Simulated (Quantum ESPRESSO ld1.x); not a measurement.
Species: Fr XLIX. Configuration: [Kr] 4d3. All-electron calculation, non-relativistic Kohn-Sham, LDA (Slater exchange, VWN5 correlation), spin-unpolarised, spherical densities, point nucleus; relativity is left out, which matters for an element this heavy. Program: ld1.x of Quantum ESPRESSO 7.5.

Radial electron density D(r) = 4 pi r^2 rho(r):

r (bohr)   D(r) (e/bohr)
0.0006504          2.251
0.0008268          3.528
0.001051           5.484
0.001336           8.434
0.001699           12.80
0.002159           19.09
0.002745           27.87
0.00349            39.58
0.004436           54.31
0.00564            71.35
0.00717            88.80
0.009114           103.5
0.01159            111.8
0.01473            111.9
0.01872            106.7
0.0238             105.0
0.03002            115.5
0.03816            138.4
0.04851            156.9
0.06167            152.5
0.0784             132.9
0.09967            129.8
0.1267             143.7
0.1611             128.1
0.2048             77.63
0.2603             50.47
0.3309             49.91
0.4207             32.22
0.5348             9.127
0.6798            0.9638
0.8642           0.03122
1.099          0.0002378

D(r) has 4 maxima, at r = 0.0131, 0.0526, 0.133, 0.310 bohr, and minima at 0.0222, 0.0905, 0.275 bohr, inside which lie 1.91, 11.35, 29.59 electrons.

The calculation behind this needed 1.3 s on one thread (processor not recorded).
